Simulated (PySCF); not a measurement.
# Finite-field polarisability of C⁻ (carbon, charge -1)

[He] 2s2 2p3, high-spin 4S determinant. All numbers are calculated (PySCF 2.14, the spin-free X2C one-electron Hamiltonian (Gaussian nucleus), in aug-cc-pVTZ-DK). Frozen: 1s2. Energy changes in a uniform field (μhartree):

| axis | F (au) | HF | MP2 | CCSD | CCSD(T) |
| --- | --- | --- | --- | --- | --- |
| x | 0.0023 | -97.349 | -107.828 | -109.903 | -113.527 |
| x | 0.0046 | -390.377 | -432.158 | -440.574 | -455.046 |

**Question.** Derive α along x at CCSD(T) from the two fields.

**Answer.** With ΔE = −αF²/2 − γF⁴/24, α = −(16 ΔE(F) − ΔE(2F))/(6F²) = 42.89 bohr³.

**Question.** And the mean polarisability at each level?

**Answer.** HF 36.77, MP2 40.74, CCSD 41.52, CCSD(T) 42.89 bohr³.

The polarisability of an anion needs two sets of diffuse s and p functions; this basis lacks them, so these values show the method and not the converged property.
